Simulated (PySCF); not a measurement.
Match the calculated data to a structure.

All candidates are C2H11PSSi2.

- 13C NMR: chemical shifts (computed TMS as zero) by class: 24.4 (1 C), 24.1 (1 C) ppm [GIAO PBE0/pcSseg-1]
- Polarisability: 126.1 au [CAM-B3LYP/def2-SVPD]
- NMR, other nuclei: isotropic shieldings of nuclei other than C and H, by class: 377 (1 Si), 408 (1 Si), 628 (1 P), 637 (1 S) ppm [GIAO PBE0/pcSseg-1]
- UV, strongest line: among the 8 lowest singlet transitions: S5 at 6.68 eV (186 nm, f = 0.080) [TDDFT CAM-B3LYP/def2-SVPD]
- Rotational structure: rotational constants A, B, C: 2.321, 0.813, 0.718 GHz [GFN2-xTB]
- UV, first state: lowest singlet excitation: 5.39 eV (230 nm, f = 0.007) [TDDFT CAM-B3LYP/def2-SVPD]
- Triplet: lowest triplet excitation (Tamm–Dancoff): 5.00 eV [TDA CAM-B3LYP/def2-SVPD]

Electronic properties: PySCF, gas phase, density fitting. Levels stand in brackets. Geometry: GFN2-xTB, one conformer, isolated molecule. NMR classes are plain means over equivalent atoms (diastereotopic ones count apart unless rotation or inversion swaps them), as if these changed places fast.

Question: Which candidate is it?
A. `CCS[SiH2]P[SiH3]`
B. `CC[SiH2]S[SiH2]P`
C. `C[C@@H]([SiH3])S[SiH2]P`
D. `CS[Si@](C)([SiH3])P`

Answer: C. It is `C[C@@H]([SiH3])S[SiH2]P`. Numbering: `[CH3:1][C@@H:2]([SiH3:3])[S:4][SiH2:5][PH2:6]`. 2 carbons fall into 2 classes; from least to most shielded: methyl carbon [C1] (24.4 ppm), sp3 carbon bound to sulfur [C2] (24.1 ppm). The other shieldings belong to: 377 ppm, SiH2 silicon [Si5]; 408 ppm, SiH3 silicon [Si3]; 628 ppm, three-coordinate phosphorus [P6]; 637 ppm, sulfur bonded to C and Si [S4]. The optimised geometry has point group C1 and is an asymmetric top.

The others, at the same levels:
- `CS[Si@](C)([SiH3])P` fails: its computed 13C shifts are 14.6 (1 C), 2.9 (1 C) ppm, lowest singlet excitation is 5.06 eV (245 nm, f = 0.019) (against 5.39 eV) and lowest triplet excitation (Tamm–Dancoff) is 4.71 eV (against 5.00 eV).
- `CCS[SiH2]P[SiH3]` fails: its computed 13C shifts are 31.0 (1 C), 19.6 (1 C) ppm, lowest singlet excitation is 5.60 eV (222 nm, f = 0.003) (against 5.39 eV) and lowest triplet excitation (Tamm–Dancoff) is 5.26 eV (against 5.00 eV).
- `CC[SiH2]S[SiH2]P` fails: its computed 13C shifts are 10.4 (1 C), 8.7 (1 C) ppm, lowest singlet excitation is 5.98 eV (207 nm, f = 0.011) (against 5.39 eV) and lowest triplet excitation (Tamm–Dancoff) is 5.61 eV (against 5.00 eV).

Each candidate is one conformer, not necessarily the lowest. The conformers computed, where there is a choice (atom-mapped SMILES and torsion angles):
- `[CH3:1][C@@H:2]([SiH3:3])[S:4][SiH2:5][PH2:6]`: C1–C2–S4–Si5 72°, C2–S4–Si5–P6 27°, H–P6–Si5–S4 164°, H–P6–Si5–S4 71°
- `[CH3:1][S:2][Si@:3]([CH3:4])([SiH3:5])[PH2:6]`: C1–S2–Si3–C4 -154°, H–P6–Si3–S2 -174°, H–P6–Si3–S2 94°
- `[CH3:1][CH2:2][S:3][SiH2:4][PH:5][SiH3:6]`: C1–C2–S3–Si4 -77°, C2–S3–Si4–P5 -174°, S3–Si4–P5–Si6 -46°
- `[CH3:1][CH2:2][SiH2:3][S:4][SiH2:5][PH2:6]`: C1–C2–Si3–S4 -63°, C2–Si3–S4–Si5 177°, Si3–S4–Si5–P6 -57°, H–P6–Si5–S4 -164°, H–P6–Si5–S4 -71°

Wall-clock times with 17 atoms in the input: PBE0/pcSseg-1 NMR shielding (4 runs), 33 to 69 s each; TDDFT CAM-B3LYP/def2-SVPD (4 runs), 78 s to 1.7 min each. They ran on one thread of Arm Neoverse N1 or Arm Neoverse V1. This isn't a like-for-like benchmark. The hosts were shared with other jobs.
